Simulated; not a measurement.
Reactions of C3H6Ge, SMILES `C=C=[CH][GeH3]`.

Gas-phase electronic energies from the program, PBE0-D4/def2-TZVP geometries. CCSD(T)/CBS adds triple-zeta CCSD(T) − MP2 to the extrapolated MP2 energy (def2 sets, frozen cores). This one scheme is used for every species. Elements past krypton have def2 core potentials. For Ge, Se, Te outer-core shells are correlated without core-valence functions, which leaves a few kJ/mol of doubt a bond. Scalar relativity is left out up to krypton. One conformer a species, not always the lowest.

**Question.** Order these by ΔE at CCSD(T)/CBS, lowest first. (Best estimate.)
A. `C=C=[CH][GeH3]` + H₂Se → `C=C=C[SeH]` + GeH₄
B. `C=C=[CH][GeH3]` + `[GeH3][TeH]` → `[GeH3][Te][GeH3]` + `C=C=C`
C. `C=C=[CH][GeH3]` + `N=C=S` → `S=C=[N][GeH3]` + `C=C=C`
D. `C=C=[CH][GeH3]` + CH₃OH → `C=C=COC` + GeH₄
E. `C=C=[CH][GeH3]` + `[AlH2][Cl]` → `[Cl][AlH][GeH3]` + `C=C=C`

**Answer.** B (-72.3 kJ/mol), C (-50.8 kJ/mol), E (-31.7 kJ/mol), A (+43.4 kJ/mol), D (+62.6 kJ/mol).

Largest T1 diagnostic: 0.019, for `N=C=S`.

Wall-clock times of runs on species here: PBE0-D4/def2-TZVP vibrational analysis (11 runs), 2.9 s to 2.4 min each. They ran on 2 to 4 threads of AMD EPYC 7R13 or Arm Neoverse V1 (where recorded). Some shared hosts; development build.
